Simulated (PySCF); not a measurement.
Work out the structure from these simulated measurements.

Elements present: C, Cl, H and Si. Monoisotopic mass: 162.0088 u.

- 1H NMR: chemical shifts (computed TMS as zero) by class: 6.26 (1 H), 5.87 (1 H), 5.45 (1 H), 5.35 (1 H), 4.39 (2 H), 3.52 (3 H), 3.29 (2 H) ppm [GIAO PBE0/pcSseg-1]
- Rotational structure: rotational constants A, B, C: 1.727, 0.548, 0.498 GHz [GFN2-xTB]
- Dipole: 1.46 D [PBE0/pcSseg-1]
- NMR, other nuclei: isotropic shieldings of nuclei other than C and H, by class: 416 (1 Si), 466 (1 Si), 731 (1 Cl) ppm [GIAO PBE0/pcSseg-1]
- 13C NMR: chemical shifts (computed TMS as zero) by class: 149.0 (1 C), 143.3 (1 C), 140.3 (1 C), 123.4 (1 C), 40.4 (1 C) ppm [GIAO PBE0/pcSseg-1]

The electronic properties come from PySCF, for the isolated species, density fitting. Levels stand in brackets. Geometry: GFN2-xTB, one conformer, isolated molecule. NMR classes are plain means over equivalent atoms (diastereotopic ones count apart unless rotation or inversion swaps them), as if these changed places fast.

Question: Which formula fits the mass and the elements?

Answer: C5H11ClSi2 (calculated 162.0088). No other formula that holds each of these elements comes within 0.0003 u with a fitting electron parity and a possible valence count.

Question: Propose a structure and show how it fits.

Answer: Numbering: `[CH2:1]=[CH:2][CH2:3]/[CH:4]=[C:5](\[Cl:6])[SiH2:7][SiH3:8]`. Its formula, C5H11ClSi2, gives 2 degrees of unsaturation: 0 rings and 2 π bonds in the structure found. 5 carbons fall into 5 classes; from least to most shielded: alkene CH carbon [C4] (149.0 ppm), alkene CH carbon [C2] (143.3 ppm), vinylic C–Cl carbon [C5] (140.3 ppm), terminal =CH2 carbon [C1] (123.4 ppm), allylic carbon [C3] (40.4 ppm). Hydrogen classes from least to most shielded: 1 H on an alkene CH carbon, C4 (6.26 ppm), 1 H on an alkene CH carbon, C2 (5.87 ppm), 1 H on a terminal =CH2 carbon, C1 (5.45 ppm), 1 H on a terminal =CH2 carbon, C1 (5.35 ppm), 2 H on an SiH2 silicon, Si7 (4.39 ppm), 3 H on an SiH3 silicon, Si8 (3.52 ppm), 2 H on an allylic carbon, C3 (3.29 ppm, a mean of values up to 1.3 ppm apart in this geometry). The other shieldings belong to: 416 ppm, SiH2 silicon [Si7]; 466 ppm, SiH3 silicon [Si8]; 731 ppm, vinyl chlorine [Cl6]. The optimised geometry has point group C1 and is an asymmetric top. Structure: `C=CC/C=C(\Cl)[SiH2][SiH3]`. Computed isomers that give other values at the same levels: `C=C[Si@H](Cl)[SiH2]C1CC1` (13C chemical shifts (computed TMS as zero) by class: 148.1 (1 C), 141.9 (1 C), 8.2 (1 C), 4.1 (1 C), -8.8 (1 C) ppm); `[SiH3]C1=C[SiH2][C@H]1CCCl` (13C chemical shifts (computed TMS as zero) by class: 182.3 (1 C), 158.3 (1 C), 51.8 (1 C), 40.5 (1 C), 39.9 (1 C) ppm); `CC1=C[SiH2][C@H]1C[SiH2]Cl` (13C chemical shifts (computed TMS as zero) by class: 179.9 (1 C), 132.2 (1 C), 30.5 (1 C), 23.3 (1 C), 22.0 (1 C) ppm). The assignments are read from this structure; whether some other isomer fits the data as well wasn't checked.

The values belong to the conformer `[CH2:1]=[CH:2][CH2:3]/[CH:4]=[C:5](\[Cl:6])[SiH2:7][SiH3:8]`: C1–C2–C3–C4 -114°, C2–C3–C4–C5 -108°, C4–C5–Si7–Si8 -113°.

Run times: 4 timed runs behind this (PBE0/pcSseg-1 NMR shielding; inputs of 19 atoms) needed 57 s to 2 min of wall time each, on one thread of various Arm Neoverse and Intel Xeon processors. The hosts were shared with other jobs, which can slow a run.
